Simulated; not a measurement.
Reactions of CH6B2GeO (`[GeH3][CH]1BOB1`).

Computed with an electronic-structure code on PBE0-D4/def2-TZVP structures; ΔE is electronic, products minus reactants. CBS: MP2 limit from def2 TZ/QZ plus the TZ coupled-cluster correction, frozen cores. This one scheme is used for every species. Functionals use def2-TZVPP. B3LYP here is the variant with VWN-RPA as its local correlation; programs differ in this. For Br, Ge outer-core shells are correlated without core-valence functions, which leaves a few kJ/mol of doubt a bond. Scalar relativity is left out up to krypton. Each species was taken in one conformer, which may not be the lowest.

```json
{"reaction": "`[GeH3][CH]1BOB1` + `C#[C][GeH3]` → `[GeH3][C]#[C][GeH3]` + `B1CBO1`", "CCSD(T)/CBS(def2) (kJ/mol)": "-7"}
{"reaction": "`[GeH3][CH]1BOB1` + `[NH2][GeH2][F]` → `[F][GeH2][NH][GeH3]` + `B1CBO1`", "CCSD(T)/CBS(def2) (kJ/mol)": "?"}
{"reaction": "`[GeH3][CH]1BOB1` + HBr → `[GeH3][Br]` + `B1CBO1`", "CCSD(T)/CBS(def2) (kJ/mol)": "?"}
{"reaction": "`[GeH3][CH]1BOB1` + `C[SiH2]O` → `C[SiH2][O][GeH3]` + `B1CBO1`", "CCSD(T)/CBS(def2) (kJ/mol)": "-26"}
{"reaction": "`[GeH3][CH]1BOB1` + H₂O → `[OH][GeH3]` + `B1CBO1`", "CCSD(T)/CBS(def2) (kJ/mol)": "-3"}
{"reaction": "`[GeH3][CH]1BOB1` + `N[SiH2][SiH3]` → `[SiH3][SiH2][NH][GeH3]` + `B1CBO1`", "CCSD(T)/CBS(def2) (kJ/mol)": "1"}
{"reaction": "`[GeH3][CH]1BOB1` + `CO[SiH2]SC` → `CO[SiH2][S][GeH3]` + `CC1BOB1`", "CCSD(T)/CBS(def2) (kJ/mol)": "-39"}
```

Fill in the missing values. (An estimate is asked.)

The calculation gave: `[GeH3][CH]1BOB1` + `[NH2][GeH2][F]` → `[F][GeH2][NH][GeH3]` + `B1CBO1`: +2.7 kJ/mol; `[GeH3][CH]1BOB1` + HBr → `[GeH3][Br]` + `B1CBO1`: -66.3 kJ/mol.

Largest T1 diagnostic: 0.014, for `B1CBO1`.

Wall-clock times of runs on species here (2 to 13 atoms): PBE0-D4/def2-TZVPP single point (17 runs), 0.2 to 12 s each on 2 to 4 threads, plus one NVIDIA H100 GPU for 2 of the runs; PBE0-D4/def2-TZVP vibrational analysis (15 runs), 0.8 s to 3 min each on 2 to 4 threads, plus one NVIDIA H100 GPU for 2 of the runs. They ran on various AMD EPYC, Arm Neoverse and Intel Xeon processors (where recorded). Some hosts and some GPUs were shared, so the times are rough. The program was a development build.
